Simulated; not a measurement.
Reactions of FGaH₂OS (`[OH][Ga]([F])[SH]`).

Calculated with an electronic-structure code (gas phase, PBE0-D4/def2-TZVP geometries, no zero-point term in ΔE). CBS: MP2 limit from def2 TZ/QZ plus the TZ coupled-cluster correction, frozen cores. This one scheme is used for every species. DFT in def2-TZVPP. Elements past krypton have def2 core potentials. For Cd, Ga, Se, W outer-core shells are correlated without core-valence functions, which leaves a few kJ/mol of doubt a bond. Scalar relativity is left out up to krypton. One conformer a species, not always the lowest.

```tsv
reaction	CCSD(T)/CBS(def2) (kcal/mol)
`[OH][Ga]([F])[SH]` + `C[S][Zn][Cl]` → `[F][Ga]([SH])[Cl]` + `C[S][Zn][OH]`	10.1
`[OH][Ga]([F])[SH]` + `CCCCS` → `C[CH2][Ga]([OH])[F]` + `SCCS`	24.8
`[OH][Ga]([F])[SH]` + H₂S → `[OH][Ga]([SH])[SH]` + H–F	-2.2
`[OH][Ga]([F])[SH]` + `CC=[Se]` → `[OH][GaH][SH]` + `FCC=[Se]`	42.9
`[OH][Ga]([F])[SH]` + `BB(O)S` → `[BH2][Ga]([OH])[F]` + `OB(S)S`	?
`[OH][Ga]([F])[SH]` + `COB[SiH3]` → `[F][GaH][SH]` + `OCOB[SiH3]`	26.6
`[OH][Ga]([F])[SH]` + `C[N](C)[W]([OH])(=[S])=[S]` → `C[N](C)[Ga]([OH])[SH]` + `[OH][W]([F])(=[S])=[S]`	7.7
`[OH][Ga]([F])[SH]` + `OCC[SiH2]S` → `O[CH2][Ga]([OH])[F]` + `SC[SiH2]S`	?
`[OH][Ga]([F])[SH]` + `[CH3][Cd][SH]` → `[OH][Ga]([SH])[SH]` + `[CH3][Cd][F]`	?
`[OH][Ga]([F])[SH]` + dimethylacetamide → `C[N](C)[Ga]([F])[SH]` + acetic acid	6.8
```

(1) Fill in the missing values. (Best estimate.)

Largest T1 diagnostic: 0.022, for `[OH][W]([F])(=[S])=[S]`.

Results:

(1) The program gave: `[OH][Ga]([F])[SH]` + `BB(O)S` → `[BH2][Ga]([OH])[F]` + `OB(S)S`: +0.3 kcal/mol; `[OH][Ga]([F])[SH]` + `OCC[SiH2]S` → `O[CH2][Ga]([OH])[F]` + `SC[SiH2]S`: +31.8 kcal/mol; `[OH][Ga]([F])[SH]` + `[CH3][Cd][SH]` → `[OH][Ga]([SH])[SH]` + `[CH3][Cd][F]`: +8.3 kcal/mol.

Wall times of runs on species here (2 to 15 atoms): PBE0-D4/def2-TZVPP single point (30 runs), 0.15 to 11 s each on 2 to 4 threads, plus one NVIDIA H100 GPU for 4 of the runs; PBE0-D4/def2-TZVP vibrational analysis (22 runs), 1.2 s to 5.4 min each on 2 to 4 threads, plus one NVIDIA H100 GPU for 2 of the runs. They ran on various AMD EPYC, Arm Neoverse and Intel Xeon processors (where recorded). Some hosts and some GPUs were shared, and the program was a development build.
